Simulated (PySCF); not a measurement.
## Structure revision by computed shifts

A compound C₉H₈O₂ gives the data below (simulated from a calculation) and was assigned the structure `C=C1C=CC=C(C(=O)O)C=C1`.

¹³C{¹H} NMR (computed): δ 168.2 (C), 149.6 (CH), 139.7 (CH), 137.3 (CH, 2C), 133.8 (CH, 2C), 133.6 (C), 101.5 (CH2).

¹H NMR (600 MHz, computed): δ 8.64 (d, 2H), 8.26 (m, 1H), 7.88 (m, 1H), 7.80 (m, 2H), 5.28 (m, 1H), 4.99 (m, 1H).

Computed data (PySCF 2.14): NMR shieldings at PBE0/pcSseg-1/GIAO, structure optimised with GFN2-xTB. In vacuum, single conformer, non-relativistic Hamiltonian, rapidly exchanging positions averaged.

Scale: ¹H and ¹³C vs TMS (reference shieldings calculated alike).

(1) Compare with the shifts computed for the proposed structure, pairing carbons in order of shift.

(2) Which isomer fits?

Results:

(1) Structure with atom numbers: `[CH2:1]=[C:2]1[CH:3]=[CH:4][CH:5]=[C:6]([C:7](=[O:8])[OH:9])[CH:10]=[CH:11]1`. Each H is labelled by its parent atom.

```tsv
atom	computed for proposal	given list	difference
C7	170.9	168.2	+2.7
C3	156.9	149.6	+7.3
C2	154.0	139.7	+14.3
C5	147.7	137.3	+10.4
C11	145.6	137.3	+8.3
C6	135.7	133.8	+1.9
C10	133.2	133.8	-0.6
C4	131.5	133.6	-2.1
C1	119.6	101.5	+18.1
```

The rms difference is 9.3 ppm and the largest +18.1 ppm at C1 (terminal =CH2 carbon). The proposal also would give 9 carbon signals, not 7. The carbon types in order of shift don't match either: C, CH, C, CH, CH, C, CH, CH, CH2 for the proposal against C, CH, CH, CH, CH, CH, CH, C, CH2 in the data. The proposal doesn't fit.

(2) `C=COC(=O)c1ccccc1`.

- Carbon types of the structure: 2 × C, 6 × CH, 1 × CH2, which accounts for all hydrogens.
- δC 168.2: ester carbonyl carbon; lone-pair donation from the attached heteroatom keeps it upfield of a ketone carbonyl.
- δC 149.6: alkene carbon bearing oxygen; an sp2 carbon further deshielded by the attached heteroatom.
- δC 139.7, 137.3, 133.8: aromatic CH; the aromatic region.
- δH 8.64, 7.88, 7.80: hydrogen on an aromatic CH.

Other isomers checked: O=COC1=C/C=C\C=C/C=C\1 (rms 10.0 ppm); OCc1ccc2occc2c1 (rms 13.9 ppm).

This is the structure that produced the data.

Shifts are as computed. Against solution values, carbons near 30 ppm lie about +3 ppm off and those near 130 ppm about +5 ppm. Of 1211 compounds with measured shifts, 218 miss one by over three times the rms of a fit or turn the order of signals round; such compounds aren't used in these exercises. Multiplicities follow the n + 1 count of equivalent neighbours, as no J values were calculated; m marks all less simple cases, F and P coupling included.

Cost: 4 timed runs behind this (PBE0/pcSseg-1 NMR shielding; inputs of 19 atoms) took 35 to 60 s of wall time each, on one thread of Arm Neoverse V1 (where recorded). Some hosts were shared with other jobs, which can slow a run.
